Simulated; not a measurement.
`C[SiH](O)Cl` + `C=C[SiH](O)O` → `C=C[Si@@H](O)O[Si@@H](C)O` + HCl  (ligand exchange at the Si–Cl bond)

Isolated molecules relaxed with PBE0-D4/def2-TZVP; ΔE leaves out vibrations. CBS: MP2 limit from def2 TZ/QZ plus the TZ coupled-cluster correction, frozen cores. This one scheme is used for every species. Functionals use def2-TZVPP. One conformer a species, not always the lowest.

| level | ΔE (kJ/mol) |
| --- | --- |
| PBE0-D4 | -15.0 |
| MP2/def2-TZVPP | -20.5 |

Problem. What does CCSD(T)/CBS give? (Best estimate.)

Solution. The calculation gave: -21.3 kJ/mol. The listed levels differ from it by 6.3, 0.8 kJ/mol.

Largest T1 diagnostic among the species: 0.012.

From PBE to PBE0 (25 % exact exchange), in def2-TZVPP and without D4, ΔE moves by −3.7 kJ/mol. The D4 term adds −9.4 kJ/mol with B3LYP and −6.0 kJ/mol with PBE0; it sums over pairs of atoms, weighted by their polarisabilities, and B3LYP, whose exchange is more repulsive, gets the larger term.

B3LYP here is the variant with VWN-RPA as its local correlation; programs differ in this.

CCSD(T)/CBS has its own doubt, a few kJ/mol and more with outer-core shells, so smaller differences from it don't rank the levels.

Wall-clock times of runs on species here (2 to 18 atoms): PBE0-D4/def2-TZVPP single point (4 runs), 0.2 to 4.2 s each on 2 to 4 threads, plus one NVIDIA H100 GPU for one of the runs; PBE0-D4/def2-TZVP vibrational analysis (3 runs), 1.5 s to 2.5 min each on 2 to 4 threads. The processor was Arm Neoverse V2 (where recorded). Some hosts and some GPUs were shared, and the program was a development build.
